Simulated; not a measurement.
Input:

Input:
```yaml
crystal:
  periodic: [false, false, false]
  atoms:
    - {symbol: Hf, position_ang: [-0.02992658, -0.00478108, 0.01292903]}
    - {symbol: H, position_ang: [1.38271578, -0.31531675, 1.06872269]}
    - {symbol: H, position_ang: [0.35885004, 1.64030924, -0.57802080]}
    - {symbol: H, position_ang: [0.41314789, -0.98075490, -1.42159222]}
basis:
  gaussian:
    orbitals: def2-SVP
hamiltonian:
  xc: {name: PBE0}
total_charge: 1
```

Problem. Which total energy does the run end on?

Solution. -49.39639 Eh (PBE0/def2-SVP). The basis has 47 functions.
